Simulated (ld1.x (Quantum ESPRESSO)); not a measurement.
# Building the PAW potential for As (Z = 33) (PBE, scalar-relativistic).

ld1.x (Quantum ESPRESSO) 7.5 input, shortened:

```
&input
   title='As', zed=33., rel=1, dft='PBE', iswitch=3,
   config='[Ar] 3d10 4s2 4p3 4d-2'
 /
 &inputp
   pseudotype=3, lpaw=.true., tm=.true., lloc=-1, rcloc=1.45,
   nlcc=.false.,
   which_augfun='BESSEL', rmatch_augfun=1.05
 /
6
4S  1  0   2.00   0.00  1.60  1.95  0.0
4S  1  0   0.00   1.35  1.60  1.95  0.0
4P  2  1   3.00   0.00  1.10  1.45  0.0
4P  2  1   0.00   0.10  1.10  1.45  0.0
4D  3  2  -2.00   0.30  1.10  1.55  0.0
4D  3  2  -2.00   2.00  1.10  1.55  0.0
 &test
   configts(1)='4s2 4p3'
 /
```

All-electron outer shells of the reference configuration (PBE, scalar-relativistic, ld1.x):

| shell | level (eV) | outermost node (bohr) | outermost maximum (bohr) |
| --- | --- | --- | --- |
| 3p | -133.68 | 0.22 | 0.52 |
| 3d | -40.65 | – | 0.47 |
| 4s | -14.49 | 0.73 | 1.61 |
| 4p | -5.19 | 0.78 | 2.00 |

(1) Does the generator finish with these settings?

Answers

(1) No. ld1.x (Quantum ESPRESSO) 7.5 stopped with "new_paw_hamiltonian: negative rho": the spherical valence density built from the smooth waves and the augmentation charge turned negative at some radius.

Cost: the run behind this lasted 0.18 s of wall time on one thread (processor not recorded).
